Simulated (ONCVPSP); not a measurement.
## Pseudopotential generation for dysprosium: ONCV, LDA (Perdew-Wang 92), scalar-relativistic.

dysprosium (Dy), optimised norm-conserving Vanderbilt (ONCV), made with ONCVPSP 4.0.1 (LDA (Perdew-Wang 92), scalar-relativistic). Core [Kr], reference 4d10 4f10 5s2 5p6 6s2. Waves: 5s+6s: rc 1.65 bohr, ncon 4, nbas 9, qcut 7 1/bohr, 2 projectors; 5p: rc 1.75 bohr, ncon 3, nbas 6, qcut 4.4 1/bohr, 3 projectors, debl 1.5 Ha; 4d: rc 0.65 bohr, ncon 4, nbas 8, qcut 15.1 1/bohr, 2 projectors, debl 3.6 Ha; 4f: rc 0.80 bohr, ncon 4, nbas 8, qcut 18.4 1/bohr, 2 projectors, debl 3.3 Ha. Local part: polynomial inside 0.60 bohr (lpopt 5, dvloc0 0 Ha). Core correction: none.

All-electron outer shells of the reference configuration (LDA (PZ), scalar-relativistic, ld1.x):

| shell | level (eV) | outermost node (bohr) | outermost maximum (bohr) |
| --- | --- | --- | --- |
| 4d | -152.87 | 0.26 | 0.53 |
| 5s | -49.06 | 0.63 | 1.16 |
| 5p | -25.47 | 0.67 | 1.33 |
| 6s | -3.90 | 1.57 | 3.40 |
| 4f | -3.32 | – | 0.54 |

(1) Does this generation succeed?

Answers

(1) No. ONCVPSP 4.0.1 stopped with "sratom123: lschfb convergence ERROR n,l,iter= 4 3 4": the all-electron bound-state solver failed for one shell.

The ONCVPSP run behind this lasted 0.04 s of wall time on one thread (processor not recorded).
